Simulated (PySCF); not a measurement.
# J couplings in [C₃H₈B]-

Molfile (atoms numbered from 1):
```
C3H8B
     RDKit          3D

 12 12  0  0  0  0  0  0  0  0999 V2000
    1.5030    0.1801    0.1330 B   0  0  0  0  0  0  0  0  0  0  0  0
    0.0432   -0.2191   -0.4701 C   0  0  0  0  0  0  0  0  0  0  0  0
   -1.0610   -0.7375    0.4154 C   0  0  0  0  0  0  0  0  0  0  0  0
   -1.1768    0.6267   -0.2089 C   0  0  0  0  0  0  0  0  0  0  0  0
    2.2307   -0.8346    0.2415 H   0  0  0  0  0  0  0  0  0  0  0  0
    1.3471    0.6908    1.2688 H   0  0  0  0  0  0  0  0  0  0  0  0
    2.0782    1.0100   -0.6093 H   0  0  0  0  0  0  0  0  0  0  0  0
    0.0338   -0.6783   -1.4720 H   0  0  0  0  0  0  0  0  0  0  0  0
   -1.7417   -1.5213    0.0554 H   0  0  0  0  0  0  0  0  0  0  0  0
   -0.8510   -0.7959    1.4900 H   0  0  0  0  0  0  0  0  0  0  0  0
   -1.9357    0.7656   -0.9912 H   0  0  0  0  0  0  0  0  0  0  0  0
   -1.0460    1.5020    0.4385 H   0  0  0  0  0  0  0  0  0  0  0  0
  1  2  1  0
  2  3  1  0
  3  4  1  0
  4  2  1  0
  1  5  1  0
  1  6  1  0
  1  7  1  0
  2  8  1  0
  3  9  1  0
  3 10  1  0
  4 11  1  0
  4 12  1  0
M  CHG  1   1  -1
M  END
```

Indirect spin–spin couplings were computed at B3LYP/pcJ-1 (spin–dipole term only in couplings to heteroatoms) (PySCF 2.14) on a PBE0-D3(BJ)/def2-SVP structure, for the isolated molecule, without vibrational or relativistic corrections. Couplings are averaged over pairs made equivalent by symmetry, fast rotation or ring inversion, so a value needn't be that of the named pair in this geometry, while other rotamers aren't included; one pair stands for each set, and the list holds those of at least 0.8 Hz over up to four bonds.

Isotopes: 13C, 1H, 11B.

| pair | bonds | J (Hz) |
| --- | --- | --- |
| B1, C2 | 1 | 56.0 |
| B1, H5 | 1 | 88.7 |
| C2, C3 | 1 | ? |
| C2, H8 | 1 | 139.4 |
| C3, C4 | 1 | 13.4 |
| C3, H9 | 1 | 153.7 |
| C3, H10 | 1 | 165.3 |
| B1, C3 | 2 | -0.9 |
| C2, H5 | 2 | -2.6 |
| C2, H9 | 2 | ? |
| C3, H8 | 2 | ? |
| C3, H11 | 2 | -1.9 |
| C3, H12 | 2 | ? |
| H5, H6 | 2 | -9.8 |
| H9, H10 | 2 | -1.4 |
| B1, H9 | 3 | 2.5 |
| B1, H10 | 3 | 4.9 |
| C3, H5 | 3 | ? |
| H5, H8 | 3 | ? |
| H8, H9 | 3 | 10.2 |
| H8, H10 | 3 | ? |
| H9, H11 | 3 | 8.6 |
| H9, H12 | 3 | ? |
| H10, H12 | 3 | 7.8 |

Estimate the withheld couplings, with signs.

## Answers


- 1J(C2,C3) = 12.1 Hz (bond length 1.507 Å)
- 2J(C2,H9) = -2.0 Hz (angle at C3 120°)
- 2J(C3,H8) = -1.7 Hz (angle at C2 113°)
- 2J(C3,H12) = -1.7 Hz (angle at C4 118°)
- 3J(C3,H5) = 7.2 Hz (mean over equivalent pairs that range from 1.6 to 14.2 Hz in this conformer)
- 3J(H5,H8) = 4.6 Hz (mean over equivalent pairs that range from 2.6 to 8.4 Hz in this conformer)
- 3J(H8,H10) = 6.8 Hz (dihedral angle 148°)
- 3J(H9,H12) = 4.3 Hz (dihedral angle 142°)

The B3LYP/pcJ-1 indirect spin-spin coupling run behind this (12 atoms in its input) took 13 s of wall time on one thread (processor not recorded).
